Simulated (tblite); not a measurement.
C3H7NO2Si.
SMILES with atom numbers: `[CH2:1]=[N:2][C:3](=[CH2:4])[O:5][SiH2:6][OH:7]` (hydrogens: H8, H9 on C1; H10, H11 on C4; H12, H13 on Si6; H14 on O7)

Structure optimised with GFN2-xTB, isolated species.

Some entries are withheld. Bonds in one row agree within 0.01 Å.

| coordinate | value |
| --- | --- |
| C1=N2 | 1.256 Å |
| N2–C3 | ? |
| C3=C4 | ? |
| C3–O5 | ? |
| O5–Si6 | ? |
| Si6–O7 | 1.620 Å |
| C1–H8 | 1.092 Å |
| C1–H9 | 1.080 Å |
| C4–H10 | 1.073 Å |
| C4–H11 | 1.073 Å |
| Si6–H12, Si6–H13 | 1.460 Å |
| O7–H14 | 0.951 Å |
| C1–N2–C3 | ? |
| N2–C3–C4 | 123.9° |
| N2–C3–O5 | 114.4° |
| C4–C3–O5 | 121.5° |
| C3–O5–Si6 | ? |
| O5–Si6–O7 | ? |

Task: Estimate the withheld lengths and angles.

Result: 
- N2–C3 = 1.388 Å, drawn single (imine nitrogen to vinylic carbon bearing oxygen); 0.05 Å below the sum of covalent radii, 1.44 Å.
- C3=C4 = 1.335 Å, drawn double (vinylic carbon bearing oxygen to terminal =CH2 carbon); 0.12 Å below the sum of covalent radii, 1.46 Å.
- C3–O5 = 1.337 Å, drawn single (vinylic carbon bearing oxygen to silyl ether oxygen); 0.05 Å below the sum of covalent radii, 1.39 Å.
- O5–Si6 = 1.628 Å, drawn single (silyl ether oxygen to oxygen-bound silicon); 0.14 Å below the sum of covalent radii, 1.77 Å.
- C1–N2–C3 = 123.4°, at the imine nitrogen; the outer atoms are 2.329 Å apart.
- C3–O5–Si6 = 126.7°, at the silyl ether oxygen; the outer atoms are 2.653 Å apart.
- O5–Si6–O7 = 98.0°, at the oxygen-bound silicon; the outer atoms are 2.450 Å apart.

Radii are Cordero's, carbon taken as 0.76, 0.73 or 0.69 Å for four, three, and two or fewer neighbours.

Its GFN2-xTB frequencies are all real (lowest 59 cm⁻¹). The numbers are those of one conformer (C1–N2–C3–C4 43°, N2–C3–O5–Si6 -4°, C3–O5–Si6–O7 179°, O5–Si6–O7–H 179°). 3 starts were optimised and ended at 0.00, 0.17 and 1.64 kcal/mol (GFN2-xTB); the lowest of these is shown.

On an Arm Neoverse V1 with one thread (shared host), this took 0.81 s. That covers the optimisation of the geometry.

All values are computed, not measured.
